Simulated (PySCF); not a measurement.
Ga(F)(Cl)2(OH2) (Cl2FGaH2O), SMILES O.[F][Ga]([Cl])[Cl] (of its parts, which are bonded in the computed structure), neutral, multiplicity 1. Atoms are numbered in the order given.

```xyz
7

Ga     0.1926    -0.0373    -0.0665
F      1.6729    -0.9946    -0.2182
Cl    -0.1661     0.8505     1.8738
Cl    -0.5994     0.8511    -1.8489
O     -0.8389    -1.8152     0.2727
H     -1.1768    -1.8168     1.1847
H     -0.1270    -2.4798     0.2370
```
Charge 0, spin multiplicity 1.

Coordinates come from a B3LYP-D3(BJ)/def2-SVP optimisation. The structure was generated by enumeration; whether it is a known compound was not checked.

Level of theory: C-PCM-PBE0/def2-SVP (PySCF).

The values are the electrostatic part of the solvation free energy, E(continuum) − E(gas) at the gas-phase geometry, in a cavity of scaled van der Waals radii (PySCF's table); cavitation and dispersion terms are not included. A continuum can't describe solvent molecules that bind to the metal. In vacuum the orbital gap is 8.01 eV. The dipole moment in vacuum is 4.43 D.

Computed values in water (ε = 78.36), chloroform (ε = 4.71), N,N-dimethylformamide (ε = 37.22):
| solvent | ε | ΔG(elec) (kcal/mol) | dipole (D) | gap (eV) |
|---|---|---|---|---|
| water | 78.36 | -13.4 | 5.29 | 8.32 |
| chloroform | 4.71 | -10.4 | 5.09 | 8.28 |
| N,N-dimethylformamide | 37.22 | -13.2 | 5.27 | 8.32 |
